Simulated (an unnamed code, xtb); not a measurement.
One start relaxed at several levels (xtb for GFN2-xTB, else the unnamed code in def2-SVP; the unnamed code runs restricted): [H7O7Si2]+ (intended: SMILES O[Si](O)(O)[OH+][Si](O)(O)O), positions of O4 and Si6 exchanged.

```xyz
16

O     -1.6637     1.2745    -0.6511
Si    -0.0738     1.3114    -0.8378
O      0.7921     2.0588     0.2752
O      0.0593    -1.3485     0.7622
O      0.2645    -0.3841    -0.6715
Si     0.4297     1.6224    -2.3173
O     -1.4885    -1.6753     0.9101
O      0.9355    -2.5965     0.2897
O      0.6283    -0.3948     1.9180
H     -2.2640     1.9273    -1.0059
H      0.6187     2.0269     1.2149
H      1.2107     2.1266    -2.5321
H      0.4135    -0.8707    -1.4902
H     -2.1582    -1.1343     1.3228
H      0.7757    -3.4991     0.5541
H      1.5204    -0.4445     2.2588
```
Charge +1, spin multiplicity 1.

PBE started from a stationary point reached with GFN2-xTB; B3LYP (VWN5) started from a stationary point reached with GFN2-xTB. Bonds are judged by distance (1.2 times the sum of covalent radii, 1.32 for bridging hydrogen, 1.5 where pieces are held stiffly; atoms across a flat four-ring of two O, N, S or halogen bridges, and doubly bridged s-block atoms, are not joined).

| level | first stationary point | lowering from it (kcal/mol) | final structure | point group | O–O bonds (Å) | O–Si bonds (Å) | O–H bonds (Å) | lowest mode (cm⁻¹) | rough cost (core-s, shared machine) |
|---|---|---|---|---|---|---|---|---|---|
| GFN2-xTB | very flat minimum (lowest mode 14 cm⁻¹; its symmetry is not resolved) | 0.0 | complex of H5O4Si2 + H2O3 (closest contact O···H 1.8 Å, total charge +1) | C1 | 1.393 | 1.572 to 1.817 | 0.953 to 0.986 | 14 | - |
| PBE | minimum of the loosely bound pieces | 0.0 | complex of H5O4Si2 + H2O3 (closest contact O···H 1.5 Å, total charge +1) | C1 | 1.390 to 1.495 | 1.628 to 1.805 | 0.974 to 1.044 | 38 | 1000 (from a pre-relaxed start) |
| B3LYP (VWN5) | very flat minimum (lowest mode 20 cm⁻¹; its symmetry is not resolved) | 0.0 | complex of H5O4Si2 + H2O3 (closest contact O···H 1.6 Å, total charge +1) | C1 | 1.412 to 1.429 | 1.608 to 1.812 | 0.966 to 1.015 | 20 | 2000 (from a pre-relaxed start) |

Which piece holds the charge is not read from the run. Distances between the pieces and their soft modes are only loosely converged.
GFN2-xTB: Another start of this set ends 231.9 kcal/mol lower at this level (the intended structure, SMILES O[Si](O)(O)[OH+][Si](O)(O)O; C2).
PBE: Another start of this set ends 230.0 kcal/mol lower at this level (the intended structure, SMILES O[Si](O)(O)[OH+][Si](O)(O)O; C2).
B3LYP (VWN5): Another start of this set ends 241.1 kcal/mol lower at this level (the intended structure, SMILES O[Si](O)(O)[OH+][Si](O)(O)O; C2).
